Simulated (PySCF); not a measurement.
Field gradients from PBE0/pcSseg-1 densities (PySCF, non-relativistic) at GFN2-xTB geometries, isolated species, one conformer each; χzz is the principal value of largest magnitude, with Q(14N) = 0.02044 b, Q(17O) = −0.0256 b, Q(35Cl) = −0.0817 b. GFN2-xTB bond lengths can be off by several hundredths of an ångström, more for odd bonds, and the gradients follow them. The small basis limits the accuracy of the gradients.

(1) These 14N couplings (χzz in MHz, η) are listed in rising order: (-7.175, 0.34); (-6.674, 0.37); (-5.448, 0.13); (-4.392, 0.46); (-3.023, 0.62). Assign them to: N4 (hydrazine nitrogen) in `[CH2:1]=[CH:2][CH2:3][N:4]([NH2:5])[CH:6]([CH3:7])[CH3:8]`; N9 (pyrrole-type nitrogen) in `[CH3:1][CH2:2][S@@:3](=[O:4])[c:5]1[n:6][cH:7][n:8][nH:9]1`; N7 (silicon-bound nitrogen) in `[CH3:1][C:2]#[C:3][SiH2:4][N-:5][SiH2:6][NH2:7]`; N6 (hydrazine nitrogen) in `[CH3:1][C@H:2]1[CH2:3][CH2:4][CH2:5][NH:6][N:7]1[CH3:8]`; N5 (primary amine nitrogen) in `[CH2:1]=[CH:2][CH2:3][C@H:4]([NH2:5])[CH2:6][CH2:7][NH2:8]`.

(2) These 17O couplings (χzz in MHz, η) are listed in rising order: (-10.99, 0.62); (-10.48, 0.42); (-8.857, 0.05). Assign them to: the sulfinyl oxygen of `CC[S@@](=O)c1ncn[nH]1`; the aryl ether oxygen of `COc1ccpc(Cl)p1`; O10 (furan-type oxygen) in `[CH3:1][c:2]1[cH:3][c:4]([CH3:5])[c:6]([C:7](=[O:8])[Cl:9])[o:10]1`.

(3) These 35Cl couplings (χzz in MHz, η) are listed in rising order: (-79.08, 0.05); (-72.66, 0.09); (-63.93, 0.27). Assign them to: the aryl chlorine of `CC(C)c1cpc(Cl)s1`; the chlorine on a fluorinated carbon of `C=C(C)[SiH2][C@H](F)Cl`; the chlorine bonded to C of `Cc1cc(C)c(C(=O)Cl)o1`.

## Answers

(1) -7.175 MHz, η 0.34: N4 (hydrazine nitrogen) in `[CH2:1]=[CH:2][CH2:3][N:4]([NH2:5])[CH:6]([CH3:7])[CH3:8]`; -6.674 MHz, η 0.37: N6 (hydrazine nitrogen) in `[CH3:1][C@H:2]1[CH2:3][CH2:4][CH2:5][NH:6][N:7]1[CH3:8]`; -5.448 MHz, η 0.13: N5 (primary amine nitrogen) in `[CH2:1]=[CH:2][CH2:3][C@H:4]([NH2:5])[CH2:6][CH2:7][NH2:8]`; -4.392 MHz, η 0.46: N7 (silicon-bound nitrogen) in `[CH3:1][C:2]#[C:3][SiH2:4][N-:5][SiH2:6][NH2:7]`; -3.023 MHz, η 0.62: N9 (pyrrole-type nitrogen) in `[CH3:1][CH2:2][S@@:3](=[O:4])[c:5]1[n:6][cH:7][n:8][nH:9]1`.

(2) -10.99 MHz, η 0.62: the aryl ether oxygen of `COc1ccpc(Cl)p1`; -10.48 MHz, η 0.42: the sulfinyl oxygen of `CC[S@@](=O)c1ncn[nH]1`; -8.857 MHz, η 0.05: O10 (furan-type oxygen) in `[CH3:1][c:2]1[cH:3][c:4]([CH3:5])[c:6]([C:7](=[O:8])[Cl:9])[o:10]1`.

(3) -79.08 MHz, η 0.05: the aryl chlorine of `CC(C)c1cpc(Cl)s1`; -72.66 MHz, η 0.09: the chlorine on a fluorinated carbon of `C=C(C)[SiH2][C@H](F)Cl`; -63.93 MHz, η 0.27: the chlorine bonded to C of `Cc1cc(C)c(C(=O)Cl)o1`.

All sites together:

```
nucleus                                                                                           site  Vzz (au)     η  χzz (MHz)
    14N           N4 (hydrazine nitrogen) in [CH2:1]=[CH:2][CH2:3][N:4]([NH2:5])[CH:6]([CH3:7])[CH3:8]    -1.494  0.34     -7.175
    14N       N9 (pyrrole-type nitrogen) in [CH3:1][CH2:2][S@@:3](=[O:4])[c:5]1[n:6][cH:7][n:8][nH:9]1    -0.629  0.62     -3.023
    14N                 N7 (silicon-bound nitrogen) in [CH3:1][C:2]#[C:3][SiH2:4][N-:5][SiH2:6][NH2:7]    -0.914  0.46     -4.392
    14N             N6 (hydrazine nitrogen) in [CH3:1][C@H:2]1[CH2:3][CH2:4][CH2:5][NH:6][N:7]1[CH3:8]    -1.390  0.37     -6.674
    14N      N5 (primary amine nitrogen) in [CH2:1]=[CH:2][CH2:3][C@H:4]([NH2:5])[CH2:6][CH2:7][NH2:8]    -1.134  0.13     -5.448
    17O                                                   the sulfinyl oxygen of CC[S@@](=O)c1ncn[nH]1     1.743  0.42     -10.48
    17O                                                        the aryl ether oxygen of COc1ccpc(Cl)p1     1.827  0.62     -10.99
    17O  O10 (furan-type oxygen) in [CH3:1][c:2]1[cH:3][c:4]([CH3:5])[c:6]([C:7](=[O:8])[Cl:9])[o:10]1     1.472  0.05     -8.857
   35Cl                                                          the aryl chlorine of CC(C)c1cpc(Cl)s1     4.120  0.05     -79.08
   35Cl                                 the chlorine on a fluorinated carbon of C=C(C)[SiH2][C@H](F)Cl     3.785  0.09     -72.66
   35Cl                                               the chlorine bonded to C of Cc1cc(C)c(C(=O)Cl)o1     3.330  0.27     -63.93
```

Run times: 9 timed runs behind this (PBE0/pcSseg-1 NMR shielding; inputs of 14 to 22 atoms) needed 32 s to 2 min of wall time each (median 47 s), on one thread of Arm Neoverse N1 or Arm Neoverse V1 (where recorded). Some hosts were shared with other jobs.
